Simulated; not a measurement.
# Abstraction of H: CHCl2F + GeH(GeH3)(OH) → CCl2F + GeH2(GeH3)(OH)

Species: CHCl2F (dichlorofluoromethane) `FC(Cl)Cl`, singlet; GeH(GeH3)(OH), doublet; CCl2F (dichlorofluoromethyl radical) `F[C](Cl)Cl`, doublet; GeH2(GeH3)(OH), singlet. A radical takes H: the energy is the difference in strength between the C–H bond broken and the Ge–H bond made.

Shapes, held fixed at every level: PBE0-D4/def2-TZVP. Flexible molecules stand in one conformer, not always the lowest. Programs: an electronic-structure code. The zero-point and thermal change to 298 K, harmonic and unscaled (PBE0-D4/def2-TZVP), is -10.3 kJ/mol.

Question: Estimate ΔH(298 K) of this reaction.

Answer: The highest level, CCSD(T)/def2-TZVPP, gives ΔH(298 K) = +63.0 kJ/mol; the levels span +55.3 to +70.6. The column of differences is taken from that level and isn't an error. No measured value is set beside it here. Open shells run unrestricted. Relativity is left out for Ge. Outer-core shells of Ge are correlated in most correlated rows, in sets that cover them unevenly. Core time is wall time times threads, on shared x86 and Arm servers, and rough.

```
                level                   kind  ΔH(298 K) (kJ/mol)  less CCSD(T)/def2-TZVPP core time (sum over the molecules)
       MP2/def2-TZVPP    perturbation theory               +70.6                     +7.6                                  –
     SPW92/def2-TZVPP                    LDA               +67.4                     +4.4                               20 s
 r2SCAN-D4/def2-TZVPP               meta-GGA               +56.2                     -6.8                               76 s
   PBE0-D4/def2-TZVPP          global hybrid               +62.2                     -0.8                               51 s
r2SCAN0-D4/def2-TZVPP          global hybrid               +55.3                     -7.7                               87 s
    B2PLYP/def2-TZVPP          double hybrid               +64.1                     +1.1                               77 s
        CCSD/def2-SVP  coupled cluster or CI               +57.8                     -5.2                                  –
   CCSD(T)/def2-TZVPP  coupled cluster or CI               +63.0                      0.0                             49 min
```

Timing: 32 timed runs behind this (inputs of 4 to 9 atoms) took 1 s to 2.2 min of wall time each (median 4.4 s), on 2 to 4 threads of Intel Xeon 6975P-C (where recorded). Among them: PBE0-D4/def2-TZVPP single point (4 runs), 1.8 to 3.3 s each; r2SCAN-D4/def2-TZVPP single point (4 runs), 2.9 to 4.4 s each; CCSD(T)/def2-SVP single point (4 runs), 1.3 to 13 s each; r2SCAN0-D4/def2-TZVPP single point (4 runs), 2.9 to 4.8 s each; PBE0-D4/def2-TZVP vibrational analysis (4 runs), 27 s to 1.8 min each; CCSD(T)/def2-TZVPP single point (4 runs), 13 s to 2.2 min each. This isn't a like-for-like benchmark. Some hosts were shared, and the program was a development build.
